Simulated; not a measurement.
Isolated molecules relaxed with PBE0-D4/def2-TZVP; ΔE leaves out vibrations. CCSD(T)/CBS is the MP2 limit (def2-TZVPP, def2-QZVPP) plus CCSD(T) − MP2 in def2-TZVPP, frozen cores. DFT in def2-TZVPP. B3LYP here is the variant with VWN-RPA as its local correlation; programs differ in this. One conformer a species, not always the lowest.

Reaction (substitution at a C–C bond): `FC(F)(F)COBCl` + `OCF` → `FCOC(F)(F)F` + `COBCl`

| level | ΔE (kJ/mol) | difference from CCSD(T)/CBS |
| --- | --- | --- |
| B3LYP-D4 | 10.4 | -4.0 |
| BHLYP-D4 | 7.7 | -6.7 |
| ωB97M-V | 9.1 | -5.3 |
| PBE | 10.6 | -3.8 |
| revPBE | 11.3 | -3.1 |
| B3LYP | 8.8 | -5.6 |
| LC-ωPBE | 9.5 | -4.9 |
| CCSD/def2-SVP | -1.4 | -15.8 |
| MP2/def2-QZVPP | 14.4 | 0.0 |
| SCS-MP2/def2-QZVPP | 13.2 | -1.2 |
| CCSD(T)/CBS | 14.4 | 0 |

Largest T1 diagnostic among the species: 0.012.

In def2-TZVPP, CCSD(T) changes the Hartree–Fock value by +9.7 kJ/mol (the triples alone add +0.1 kJ/mol) and MP2 changes it by +11.4 kJ/mol. At CCSD(T), def2-SVP lies −16.4 kJ/mol from the extrapolated value and def2-TZVPP −4.0 kJ/mol. From BLYP to BHLYP (50 % exact exchange), in def2-TZVPP and without D4, ΔE moves by −4.1 kJ/mol.

CCSD(T)/CBS has its own doubt, a few kJ/mol and more with outer-core shells, so smaller differences from it don't rank the levels.

Wall-clock times of runs on species here (6 to 11 atoms): BHLYP-D4/def2-TZVPP single point (4 runs), 0.95 to 7.5 s each on 2 to 4 threads, plus one NVIDIA H100 GPU for one of the runs; CCSD(T)/def2-TZVPP single point (4 runs), 7.5 s to 5 min each on 2 to 4 threads, plus one NVIDIA H100 GPU for one of the runs. The processor was Arm Neoverse V1 (where recorded). Some hosts and some GPUs were shared, and the program was a development build.
